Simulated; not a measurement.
# C3H8BN: structure from calculated spectroscopic constants

These gas-phase data were calculated for one isomer of C3H8BN at PBE-D3(BJ)/def2-SVP (harmonic, unscaled wavenumbers; equilibrium rotational constants with average atomic masses):

```
rotational constants            : 7.513, 3.684, 2.511 GHz
all wavenumbers above 1500 cm⁻¹ : 3605, 3503, 3139, 3056, 3051, 3044, 3023, 2964, 1639, 1549
```

Candidates:

(1) `C=CCBN`, a singlet
(2) `C=C(C)BN`, a singlet
(3) `C=CB(C)N`, a singlet
(4) `NBC1CC1`, a singlet

Question: Which candidate do the data belong to?

Answer: Candidate (3). No mode falls between 2350 and 2900 cm⁻¹, where the B–H stretch of (1), (2), (4) would stand.

The same quantities for all candidates:

|  | rotational constants (GHz) | wavenumbers above 1500 cm⁻¹ | E above the lowest, PBE-D3(BJ)/def2-SVP (kcal/mol) |
| --- | --- | --- | --- |
| (1) | 8.725, 3.426, 2.712 | 3601, 3467, 3162, 3066, 3057, 3015, 2956, 2525, 1659, 1539 | 9.5 |
| (2) | 8.292, 3.697, 2.599 | 3609, 3505, 3146, 3049, 3043, 3014, 2946, 2524, 1639, 1549 | 7.2 |
| (3) | 7.513, 3.684, 2.511 | 3605, 3503, 3139, 3056, 3051, 3044, 3023, 2964, 1639, 1549 | 0.0 |
| (4) | 14.72, 2.721, 2.642 | 3611, 3507, 3156, 3145, 3062, 3057, 3050, 2501, 1552 | 11.5 |

Harmonic stretches to hydrogen usually lie a few per cent above observed fundamentals. Each candidate is one conformer. Programs: an electronic-structure code.

Time and hardware: 8 timed runs behind this (inputs of 13 atoms) took 15 s to 2.3 min of wall time each (median 69 s), on 2 threads of Intel Xeon at 2.7 GHz. Launch command: `dft run input.yaml --threads 2 --pin off --max-ram 4350MiB --events-out events.jsonl --progress --plain --runs-dir runs`. The hosts were shared, and the program was a development build.
